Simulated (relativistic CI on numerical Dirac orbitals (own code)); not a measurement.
Computed by Dirac-Coulomb-Breit CI, separate exchange-only KLI orbitals for each configuration, model QED, unscaled Slater integrals (own radial code, finite nucleus).

Configuration list (outside the closed core 1s2): 2s²2p⁵, 2s2p⁶, 2s²2p⁴3s, 2s²2p⁴3p, 2s²2p⁴3d, 2p⁶3s, 2s2p⁵3s, 2p⁶3p, 2s²2p⁴4s, 2p⁶3d, 2s²2p⁴4p, 2s2p⁵3p, 2s²2p³3s², 2s²2p⁴4d, 2s²2p⁴4f, 2s2p⁵3d, 2s²2p³3s3p, 2s²2p⁴5s, 2s²2p³3s3d, 2s²2p⁴5p, 2s²2p³3p², 2s²2p⁴5d, 2s²2p⁴5f, 2s²2p⁴5g, 2s²2p³3p3d, 2s²2p³3d², 2s2p⁴3s², 2s2p⁵4s, 2s2p⁴3s3p, 2s2p⁵4p, 2s2p⁵4d, 2s2p⁵4f, 2s2p⁴3s3d, 2s2p⁴3p², 2s2p⁴3p3d, 2s2p⁵5s. Levels of other configurations are missing.

At this charge energies of transitions that change n are usually good to better than 1 %, and those within a shell (Δn = 0) to a few per cent.

Outline of the computed level scheme of Fl CVI. Lowest level of each configuration: 2s²2p⁵ ²P°3/2 at 0.0 eV; 2s2p⁶ ²S1/2 at 13105.9 eV; 2s²2p⁴3s ⁴P5/2 at 18957.2 eV; 2s²2p⁴3p ²D°5/2 at 19211.1 eV; 2s²2p⁴3d ²F7/2 at 22966.7 eV; 2s²2p⁴4s ⁴P5/2 at 29279.9 eV; 2s²2p⁴4p ²D°5/2 at 29380.1 eV; 2s²2p⁴4d ²F7/2 at 30904.8 eV.

Some strong electric-dipole decays among the lowest 45 levels: 2s²2p⁴3d ²P3/2 → 2s²2p⁵ ²P°3/2 (1.2e+16 s⁻¹); 2s²2p⁴3d ²D5/2 → 2s²2p⁵ ²P°3/2 (1.1e+16 s⁻¹); 2s²2p⁴3d ²D5/2 → 2s²2p⁵ ²P°3/2 (5.2e+15 s⁻¹); 2s²2p⁴3d ²P1/2 → 2s²2p⁵ ²P°3/2 (4.4e+15 s⁻¹); 2s²2p⁴4d ²D5/2 → 2s²2p⁵ ²P°3/2 (4.3e+15 s⁻¹); 2s²2p⁴3d ⁴P1/2 → 2s²2p⁵ ²P°3/2 (2.7e+15 s⁻¹); 2s2p⁶ ²S1/2 → 2s²2p⁵ ²P°3/2 (2.4e+15 s⁻¹); 2s²2p⁴3s ²P3/2 → 2s²2p⁵ ²P°3/2 (2.4e+15 s⁻¹).

LS names give the leading component of a level, which can be under half, so a name can repeat, a term be missing and a line seem to break the LS rules.

The calculation behind this needed 2 s of wall time on one thread (processor not recorded).
